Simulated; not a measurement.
`[SiH3][SnH]([Cl])[Cl]` + `OC1=CS1` → `[SiH3]C1=CS1` + `[OH][SnH]([Cl])[Cl]`  (formal exchange of groups at the Si–Sn bond)

Calculated with an electronic-structure code (gas phase, PBE0-D4/def2-TZVP geometries, no zero-point term in ΔE). CBS: MP2 limit from def2 TZ/QZ plus the TZ coupled-cluster correction, frozen cores. Functionals use def2-TZVPP. B3LYP here is the variant with VWN-RPA as its local correlation; programs differ in this. HSE06 is defined as in plane-wave codes. Elements past krypton have def2 core potentials. For Sn outer-core shells are correlated without core-valence functions, which leaves a few kJ/mol of doubt a bond. One conformer a species, not always the lowest.

`[SiH3][SnH]([Cl])[Cl]`:

Z-matrix (Å, degrees):
```
Si
Sn 1 2.561
H 1 1.483 2 108.5
H 1 1.483 2 108.5 3 -120.1
H 1 1.481 2 107.1 3 119.9
Cl 2 2.332 1 107.6 3 -62.9
Cl 2 2.332 1 107.6 3 -176.4
H 2 1.703 1 123.2 3 60.3
```

`OC1=CS1`:

```xyz
6

O    -0.173    0.209    1.516
C    -0.259   -0.043    0.230
C     0.253   -0.084   -0.944
S    -1.545   -0.641   -0.828
H     0.715    0.530    1.721
H     1.009    0.028   -1.694
```

`[SiH3]C1=CS1`:

```xyz
8

Si   -1.055    0.112    0.736
C     0.447   -0.116   -0.289
C     1.409    0.165   -1.087
S     1.624   -1.559   -0.669
H    -1.515    1.517    0.603
H    -2.099   -0.827    0.258
H    -0.715   -0.195    2.146
H     1.903    0.903   -1.697
```

`[OH][SnH]([Cl])[Cl]`:

```xyz
6

O     1.110    0.541    0.997
Sn   -0.457    0.081   -0.047
Cl   -0.758   -2.207    0.062
Cl   -0.018    0.558   -2.265
H     1.911    0.094    0.709
H    -1.788    0.933    0.544
```

```json
{"level": "LDA (SPW92)", "ΔE (kJ/mol)": "-53.1"}
{"level": "HSE06-D4", "ΔE (kJ/mol)": "-70.2"}
{"level": "B2PLYP", "ΔE (kJ/mol)": "-95.3"}
{"level": "B3LYP", "ΔE (kJ/mol)": "-84.4"}
{"level": "r2SCAN0", "ΔE (kJ/mol)": "-81.3"}
{"level": "BHLYP", "ΔE (kJ/mol)": "-89.3"}
{"level": "MP2/def2-SVP", "ΔE (kJ/mol)": "-86.4"}
{"level": "SCS-MP2/def2-QZVPP", "ΔE (kJ/mol)": "-110.7"}
```

Problem. What does CCSD(T)/CBS give? (Best estimate.)

Solution. The program gave: -102.1 kJ/mol. The listed levels differ from it by 49.0, 31.9, 6.8, 17.7, 20.8, 12.8, 15.7, -8.6 kJ/mol.

Largest T1 diagnostic among the species: 0.013.

From BLYP to BHLYP (50 % exact exchange), in def2-TZVPP and without D4, ΔE moves by −4.5 kJ/mol. Leaving LDA and LC-ωPBE aside and taking each functional with its dispersion term where it has one, the values, not all of them listed here, spread over 26.4 kJ/mol, from B2PLYP to PBE-D4. LDA lies +15.6 kJ/mol from PBE without D4.

CCSD(T)/CBS has its own doubt, a few kJ/mol and more with outer-core shells, so smaller differences from it don't rank the levels.

Wall-clock times of runs on species here (6 to 8 atoms): PBE-D4/def2-TZVPP single point (4 runs), 1.9 to 4.8 s each; CCSD(T)/def2-SVP single point (4 runs), 1.6 to 6.5 s each; PBE0-D4/def2-TZVPP single point (4 runs), 2.2 to 5.5 s each; MP2/def2-QZVPP single point (3 runs), 11 to 25 s each; PBE0-D4/def2-TZVP relaxation (4 runs), 20 to 54 s each; PBE0-D4/def2-TZVP vibrational analysis (3 runs), 61 s to 2.1 min each. They ran on 2 to 4 threads of Arm Neoverse V1 or Arm Neoverse V2 (where recorded). Some hosts were shared, and the program was a development build.
